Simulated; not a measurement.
`BrB1CN1` + H–F → `FB1CN1` + HBr at 700 K and 1 bar (ligand exchange at a B–Br bond).

Calculated with an electronic-structure code (gas phase, PBE0-D4/def2-TZVP geometries, no zero-point term in ΔE). CBS: MP2 limit from def2 TZ/QZ plus the TZ coupled-cluster correction, frozen cores. This one scheme is used for every species. For Br outer-core shells are correlated without core-valence functions, which leaves a few kJ/mol of doubt a bond. Scalar relativity is left out up to krypton.

```json
{"species": "`BrB1CN1`", "CCSD(T)/CBS energy (Eh)": "-2692.68185", "H − E (kJ/mol)": "174.0", "S (J/(mol·K))": "380.2"}
{"species": "H–F", "CCSD(T)/CBS energy (Eh)": "-100.39570", "H − E (kJ/mol)": "45.2", "S (J/(mol·K))": "198.5"}
{"species": "`FB1CN1`", "CCSD(T)/CBS energy (Eh)": "-219.17153", "H − E (kJ/mol)": "176.2", "S (J/(mol·K))": "355.7"}
{"species": "HBr", "CCSD(T)/CBS energy (Eh)": "-2573.91920", "H − E (kJ/mol)": "36.5", "S (J/(mol·K))": "223.7"}
```

H − E and S are ideal-gas, rigid-rotor, harmonic terms from PBE0-D4/def2-TZVP. 1 Eh = 2625.50 kJ/mol, R = 8.31446 J/(mol·K).

Problem. By hand: ΔE, ΔH, ΔS and ΔG.

Solution. ΔE = (-219.17153) + (-2573.91920) − (-2692.68185) − (-100.39570) = -0.01318 Eh = -34.6 kJ/mol. Δ(H − E) = 176.2 + 36.5 − 174.0 − 45.2 = -6.5, so ΔH = -41.1 kJ/mol. ΔS = 355.7 + 223.7 − 380.2 − 198.5 = 0.7 J/(mol·K). ΔG = -41.1 − 700 × (0.7)/1000 = -41.6 kJ/mol.

Problem. By hand: the equilibrium constant, and the temperature at which ΔG would vanish if ΔH and ΔS stayed fixed.

Solution. log₁₀ K = −ΔG/(RT ln 10) = 3.1. ΔH and −TΔS have one sign here, so there is no such temperature.

The number of gas molecules stays the same, so ΔS is small and ΔH decides. A doubt of 5 kJ/mol in ΔE shifts log₁₀ K by 0.4 here. These are equilibria of isolated gas molecules and say nothing of rates. Largest T1 diagnostic: 0.012 (customary marks: 0.02 for closed shells, 0.045 for open ones).

ΔS is within the doubt of such terms, so its sign, and with it that verdict, could turn.

Wall times of runs on species here (2 to 7 atoms): PBE0-D4/def2-TZVP relaxation (4 runs), 0.76 to 22 s each; PBE0-D4/def2-TZVP vibrational analysis (4 runs), 1.2 s to 1.7 min each. They ran on 2 threads of AMD EPYC 7R13 or Arm Neoverse V2 (where recorded). Some hosts were shared, and the program was a development build.
